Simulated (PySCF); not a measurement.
**CH3AsCuN: core ionisation energies**

Compound: Cu(AsH3)(CN), CH₃AsCuN (singlet state).
Structure used (PBE0-D3(BJ)/def2-SVP), in Å, numbered top down from 1:
```
atom  x, y, z in Å
Cu1    0.000   -0.003   -0.936
As2   -0.008   -0.029    1.371
H3     0.540   -1.223    2.111
H4    -1.316    0.092    2.112
H5     0.751    1.042    2.115
C6     0.012    0.045   -2.804
N7     0.020    0.076   -3.968
```

Method used: PySCF, delta-SCF UKS SCAN, pcX-2 on the ionised atom (unc-x2c-TZVPall on a metal), pcseg-1 elsewhere, spin-free X2C. Binding energies are ΔSCF values: E(core-ionised, relaxed orbitals) − E(ground state) at a fixed geometry, referred to the vacuum level.

Task: List the computed XPS lines with their assignment.

Result: 
```tsv
atom(s)	environment	level	binding energy (eV)	2p1/2 (eV)	count
Cu1	copper bonded to As and C	Cu 2p3/2	938.91	959.56	1
N7	nitrogen bonded to C	N 1s	403.25	–	1
C6	carbon bonded to Cu and N	C 1s	289.91	–	1
```

Task: Which photon wavelength matches the C 1s of C6 threshold?

Result: λ = hc/E = 12398.42 eV Å / 289.91 eV = 42.766 Å.

Task: Which photon energy gives electrons from C 1s of C6 a kinetic energy of 150 eV, and what is their de Broglie wavelength?

Result: hν = 289.91 + 150 = 439.91 eV, recoil neglected; λ = 12.264 Å/√(E/eV) = 1.00 Å.

Spin–orbit coupling isn't in the SCF: each 2p doublet comes from a relaxed spin-free hole plus a matrix of the shell (mean-field spin–orbit coupling and the ground-state 2p splitting), with 2p3/2 averaged over its two sublevels. 2p1/2 minus 2p3/2 (ligand field included): Cu 20.65 eV. Satellites of the metal's 2p lines aren't described. No level of arsenic is listed. Isolated species at its PBE0-D3(BJ)/def2-SVP geometry, gas phase. Metal 2p energies of this one-determinant scheme are less reliable than its 1s energies.

Time and hardware: the PySCF run behind this (7 atoms in its input) took 17 s of wall time on one thread (processor not recorded).
